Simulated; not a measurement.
Rg I, configuration [Rn] 5f14 6d10 7p1 (a chosen configuration; the ground configuration is not known). Method: scalar-relativistic Kohn-Sham, PBE, spin-polarised, spherical densities, finite nucleus; open shells are filled with parallel spins first (spin-orbit coupling, left out, can overturn this in heavy ions); Fermi nuclear charge, rms radius 6.05 fm (estimated from 0.836 A^(1/3) + 0.57 fm); computed with a radial shooting solver on a logarithmic mesh with Libxc functionals.

Unscreened Slater integrals over Kohn-Sham orbitals (eV). They are taken over the spin-up orbitals.

F0(7p,7p): 5.5785
F2(7p,7p): 2.8887
F0(7p,6d): 7.0798
F2(7p,6d): 2.1311
G1(7p,6d): 1.1511
G3(7p,6d): 0.83118
F0(7p,6p): 7.3034
F2(7p,6p): 1.2859
G0(7p,6p): 0.17295
G2(7p,6p): 0.23711
F0(7p,5f): 7.4466
F2(7p,5f): 0.70394
G2(7p,5f): 0.13966
G4(7p,5f): 0.12596
F0(6d,6d): 13.519
F2(6d,6d): 7.0414
F4(6d,6d): 4.6631
F0(6d,6p): 15.880
F2(6d,6p): 7.5562
G1(6d,6p): 8.3352
G3(6d,6p): 5.2309
F0(6d,5f): 17.218
F2(6d,5f): 4.8886
F4(6d,5f): 2.3894
G1(6d,5f): 1.6214
G3(6d,5f): 1.4549
G5(6d,5f): 1.1734
F0(6p,6p): 20.424
F2(6p,6p): 11.183
F0(6p,5f): 23.980
F2(6p,5f): 9.6836
G2(6p,5f): 4.6665
G4(6p,5f): 3.7200
F0(5f,5f): 33.638
F2(5f,5f): 17.149
F4(5f,5f): 11.439
F6(5f,5f): 8.5036

Derived for the open shells (J is the average intra-shell exchange parameter used in DFT+U). 7p: J = F2/5 = 0.5777 eV.

The calculation behind this took 0.37 s of wall time on one thread (processor not recorded).
